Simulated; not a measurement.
`BCO` + `C[SiH2]N` → `BN[SiH2]C` + CH₃OH at 400 K and 1 bar (ligand exchange at a B–C bond).

Isolated molecules relaxed with PBE0-D4/def2-TZVP; ΔE leaves out vibrations. CBS: MP2 limit from def2 TZ/QZ plus the TZ coupled-cluster correction, frozen cores. This one scheme is used for every species. One conformer a species, not always the lowest. Close contacts that the SMILES don't draw, and that count in the energies: O···B 1.68 Å in `BCO`.

| species | CCSD(T)/CBS energy (Eh) | H − E (kJ/mol) | S (J/(mol·K)) |
| --- | --- | --- | --- |
| `BCO` | -140.98918 | 187.3 | 278.3 |
| `C[SiH2]N` | -386.08232 | 236.0 | 334.0 |
| `BN[SiH2]C` | -411.50828 | 274.7 | 367.0 |
| CH₃OH | -115.61712 | 151.2 | 252.6 |

H − E and S are ideal-gas, rigid-rotor, harmonic terms from PBE0-D4/def2-TZVP, for one conformer and one mirror image of each species. 1 Eh = 2625.50 kJ/mol, R = 8.31446 J/(mol·K).

Q: By hand: ΔE, ΔH, ΔS and ΔG.

A: ΔE = (-411.50828) + (-115.61712) − (-140.98918) − (-386.08232) = -0.05390 Eh = -141.5 kJ/mol. Δ(H − E) = 274.7 + 151.2 − 187.3 − 236.0 = 2.6, so ΔH = -138.9 kJ/mol. ΔS = 367.0 + 252.6 − 278.3 − 334.0 = 7.3 J/(mol·K). ΔG = -138.9 − 400 × (7.3)/1000 = -141.8 kJ/mol.

Q: By hand: the equilibrium constant, and the temperature at which ΔG would vanish if ΔH and ΔS stayed fixed.

A: log₁₀ K = −ΔG/(RT ln 10) = 18.5. ΔH and −TΔS have one sign here, so there is no such temperature.

The number of gas molecules stays the same, so ΔS is small and ΔH decides. A doubt of 5 kJ/mol in ΔE shifts log₁₀ K by 0.7 here. Other conformers and mirror images would add mixing entropy, several J/(mol·K) or more a flexible species. Modes under 60 cm⁻¹, often nearly free rotors, make the harmonic entropy too high. These are equilibria of isolated gas molecules and say nothing of rates. Largest T1 diagnostic: 0.012 (customary marks: 0.02 for closed shells, 0.045 for open ones).

ΔS is within the doubt of such terms, so its sign, and with it that verdict, could turn.

Wall-clock times of runs on species here (6 to 12 atoms): PBE0-D4/def2-TZVP relaxation (4 runs), 6 to 37 s each; PBE0-D4/def2-TZVP vibrational analysis (4 runs), 29 s to 3.8 min each. They ran on 2 threads of Arm Neoverse V2 (where recorded). Some hosts were shared with other jobs. The program was a development build.
